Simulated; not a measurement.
Reactions of H₈Si₂Sn (`[SiH3][SiH2][SnH3]`).

Computed with an electronic-structure code on PBE0-D4/def2-TZVP structures; ΔE is electronic, products minus reactants. CCSD(T)/CBS adds triple-zeta CCSD(T) − MP2 to the extrapolated MP2 energy (def2 sets, frozen cores). This one scheme is used for every species. Elements past krypton have def2 core potentials. For Br, Ga, Sn outer-core shells are correlated without core-valence functions, which leaves a few kJ/mol of doubt a bond. Scalar relativity is left out up to krypton. One conformer a species, not always the lowest.

Task: Order these by ΔE at CCSD(T)/CBS, lowest first. (Best estimate.)
A. `[SiH3][SiH2][SnH3]` + `BOCO` → `BOCO[SiH3]` + `[SiH3][SnH3]`
B. `[SiH3][SiH2][SnH3]` + H₂ → `[SiH3][SnH3]` + SiH₄
C. `[SiH3][SiH2][SnH3]` + HBr → `[SiH3][SiH2]Br` + `[SnH4]`
D. `[SiH3][SiH2][SnH3]` + `CSC=O` → `O=C[SiH2][SiH3]` + `C[S][SnH3]`
E. `[SiH3][SiH2][SnH3]` + `[NH2][AlH][OH]` → `[NH2][AlH][O][SiH2][SiH3]` + `[SnH4]`
F. `[SiH3][SiH2][SnH3]` + `C[SiH]1CO1` → `[SiH3][SnH3]` + `[SiH3]C[SiH]1CO1`
G. `[SiH3][SiH2][SnH3]` + `[BH2][GaH][CH3]` → `C[SiH2][SnH3]` + `[BH2][GaH][SiH3]`
H. `[SiH3][SiH2][SnH3]` + `SCBCl` → `ClB[CH2][SnH3]` + `[SiH3][SiH2]S`

Result: H (-89.2 kJ/mol), A (-72.1 kJ/mol), E (-63.4 kJ/mol), C (-52.3 kJ/mol), G (-17.7 kJ/mol), B (-9.7 kJ/mol), F (+6.9 kJ/mol), D (+24.6 kJ/mol).

Largest T1 diagnostic: 0.016, for `CSC=O`.

Wall times of runs on species here (2 to 13 atoms): PBE0-D4/def2-TZVP relaxation (22 runs), 0.15 s to 2 min each; PBE0-D4/def2-TZVP vibrational analysis (19 runs), 0.15 s to 3.2 min each. They ran on 2 to 4 threads of various AMD EPYC, Arm Neoverse and Intel Xeon processors (where recorded). Some hosts were shared, and the program was a development build.
